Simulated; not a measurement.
Ionisation ladder of polonium, from Po22+ to Po43+. Each ion is in the ground configuration listed by NIST, and IE = E(next ion) - E(this ion). All-electron calculation, Dirac Kohn-Sham, PBE, spin-unpolarised, spherical densities, finite nucleus; open shells fill j = l - 1/2 first; Fermi nuclear charge, rms radius 5.5628 fm. Program: a radial shooting solver on a logarithmic mesh with Libxc functionals.

species       configuration  E (hartree)  IE, Delta-SCF (eV)  -e(HOMO) (eV)   HOMO  <r> HOMO (bohr)  IE, NIST (eV)    kind  error (eV)
Po22+    [Kr] 4d10 4f14 5s2  -22051.1120              659.30         643.97  5s1/2            0.738            670  theory       -10.7
Po23+    [Kr] 4d10 4f14 5s1  -22026.8834              690.15         674.67  5s1/2            0.732            700  theory        -9.8
Po24+        [Kr] 4d10 4f14  -22001.5208              783.17         757.69  4f7/2            0.409            740  theory       +43.2
Po25+        [Kr] 4d10 4f13  -21972.7397              834.95         808.86  4f7/2            0.403            800  theory       +34.9
Po26+        [Kr] 4d10 4f12  -21942.0559              887.90         861.23  4f7/2            0.398            870  theory       +17.9
Po27+        [Kr] 4d10 4f11  -21909.4263              942.00         914.76  4f7/2            0.392            930  theory       +12.0
Po28+        [Kr] 4d10 4f10  -21874.8083              997.25         969.44  4f7/2            0.387            990  theory        +7.2
Po29+         [Kr] 4d10 4f9  -21838.1601              1053.6         1025.2  4f7/2            0.382           1060  theory        -6.4
Po30+         [Kr] 4d10 4f8  -21799.4403              1111.1         1082.2  4f7/2            0.377           1120  theory        -8.9
Po31+         [Kr] 4d10 4f7  -21758.6081              1169.7         1140.2  4f7/2            0.373           1180  theory       -10.3
Po32+         [Kr] 4d10 4f6  -21715.6235              1237.8         1207.6  4f5/2            0.364           1250  theory       -12.2
Po33+         [Kr] 4d10 4f5  -21670.1352              1299.0         1268.2  4f5/2            0.360           1320  theory       -21.0
Po34+         [Kr] 4d10 4f4  -21622.3979              1361.3         1330.0  4f5/2            0.356           1380  theory       -18.7
Po35+         [Kr] 4d10 4f3  -21572.3721              1424.6         1392.8  4f5/2            0.352           1440  theory       -15.4
Po36+         [Kr] 4d10 4f2  -21520.0191              1489.0         1456.6  4f5/2            0.348           1510  theory       -21.0
Po37+         [Kr] 4d10 4f1  -21465.3003              1554.4         1521.5  4f5/2            0.344           1570  theory       -15.6
Po38+             [Kr] 4d10  -21408.1779              1865.8         1835.0  4d5/2            0.369           1865  theory        +0.8
Po39+              [Kr] 4d9  -21339.6120              1927.6         1896.6  4d5/2            0.366           1923  theory        +4.6
Po40+              [Kr] 4d8  -21268.7732              1990.1         1958.7  4d5/2            0.364           1986  theory        +4.1
Po41+              [Kr] 4d7  -21195.6401              2053.1         2021.5  4d5/2            0.361           2052  theory        +1.1
Po42+              [Kr] 4d6  -21120.1916              2116.6         2084.8  4d5/2            0.359           2115  theory        +1.6
Po43+              [Kr] 4d5  -21042.4069              2180.8         2148.6  4d5/2            0.357           2177  theory        +3.8

Reference values: NIST Atomic Spectra Database (exp. = measured, semi-emp. = semi-empirical, theory = theoretical value adopted there). The ionisation energy per charge of the ion left behind rises most, in proportion, at Po38+ ([Kr] 4d10), from 40.905 to 47.840 eV. Spin polarisation and multiplet splitting are left out, so open shells lie too high by an amount that depends on their filling.

Beside tabulated values, note that spin-unpolarised runs miss the spin-polarisation part of the exchange energy of open shells.

Run times: 23 timed runs behind this took 0.11 to 0.14 s of wall time each (median 0.12 s), on one thread (processor not recorded).
